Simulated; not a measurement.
Mo2+, configuration [Ar] 3d10 4s1 4p6 4d5 (not the ground configuration).

Calculated with a radial shooting solver on a logarithmic mesh with Libxc functionals: scalar-relativistic Kohn-Sham, LDA (Slater exchange, Perdew-Wang correlation), spin-polarised, spherical densities, finite nucleus; open shells are filled with parallel spins first (spin-orbit coupling, left out, can overturn this in heavy ions); Fermi nuclear charge, rms radius 4.4091 fm.

Energy parts (eV):
part                       energy
total                 -109973.444
kinetic                113354.647
electron-nucleus      -264319.391
Hartree                 44222.902
exchange-correlation    -3231.601

Orbitals (lengths in bohr, moments of r in powers of bohr; r(max) is where P^2 peaks; r(90%) holds 90 % of the orbital's charge):
1s up: occ. 1; eigenvalue (eV) -19817.63; <1/r> 43.50; r(max) 0.02290; r(90%) 0.0631
1s down: occ. 1; eigenvalue (eV) -19817.36; <1/r> 43.50; r(max) 0.02290; r(90%) 0.0631
2s up: occ. 1; eigenvalue (eV) -2818.891; <1/r> 9.792; r(max) 0.1298; r(90%) 0.238
2s down: occ. 1; eigenvalue (eV) -2818.084; <1/r> 9.793; r(max) 0.1298; r(90%) 0.238
2p up: occ. 3; eigenvalue (eV) -2524.370; <1/r> 9.528; r(max) 0.1036; r(90%) 0.218
2p down: occ. 3; eigenvalue (eV) -2523.702; <1/r> 9.529; r(max) 0.1036; r(90%) 0.218
3s up: occ. 1; eigenvalue (eV) -497.8268; <1/r> 3.361; r(max) 0.3841; r(90%) 0.635
3s down: occ. 1; eigenvalue (eV) -497.0753; <1/r> 3.361; r(max) 0.3841; r(90%) 0.635
3p up: occ. 3; eigenvalue (eV) -401.3266; <1/r> 3.199; r(max) 0.3773; r(90%) 0.652
3p down: occ. 3; eigenvalue (eV) -400.5182; <1/r> 3.200; r(max) 0.3774; r(90%) 0.651
3d up: occ. 5; eigenvalue (eV) -243.7743; <1/r> 2.968; r(max) 0.3219; r(90%) 0.665
3d down: occ. 5; eigenvalue (eV) -242.7837; <1/r> 2.971; r(max) 0.3220; r(90%) 0.663
4s up: occ. 1; eigenvalue (eV) -86.5879; <1/r> 1.246; r(max) 0.9840; r(90%) 1.59
4s down: occ. 0; eigenvalue (eV) -82.2762; <1/r> 1.252; r(max) 0.9798; r(90%) 1.59
4p up: occ. 3; eigenvalue (eV) -60.3720; <1/r> 1.110; r(max) 1.062; r(90%) 1.80
4p down: occ. 3; eigenvalue (eV) -55.9891; <1/r> 1.112; r(max) 1.058; r(90%) 1.80
4d up: occ. 5; eigenvalue (eV) -23.6486; <1/r> 0.8010; r(max) 1.319; r(90%) 2.58
4d down: occ. 0; eigenvalue (eV) -19.6686; <1/r> 0.7755; r(max) 1.330; r(90%) 2.74

The highest occupied level is 4d up at -23.649 eV. The configuration is held as typed, so some empty levels lie below it. The electron density at the nucleus is 9.213e+04 e/bohr^3 (large components only). Summed over all electrons, <r^2> = 31.67 bohr^2, which gives a Langevin (diamagnetic) susceptibility term of -25.1 x 10^-6 cm^3/mol. The density falls to 0.001 e/bohr^3 at r = 3.57 bohr. The spin density at the nucleus is 136.0 e/bohr^3 (1s 0.5, 2s -0.8, 3s -0.1, 4s 136.3).

Cost: the run behind this took 0.17 s of wall time on one thread (processor not recorded).
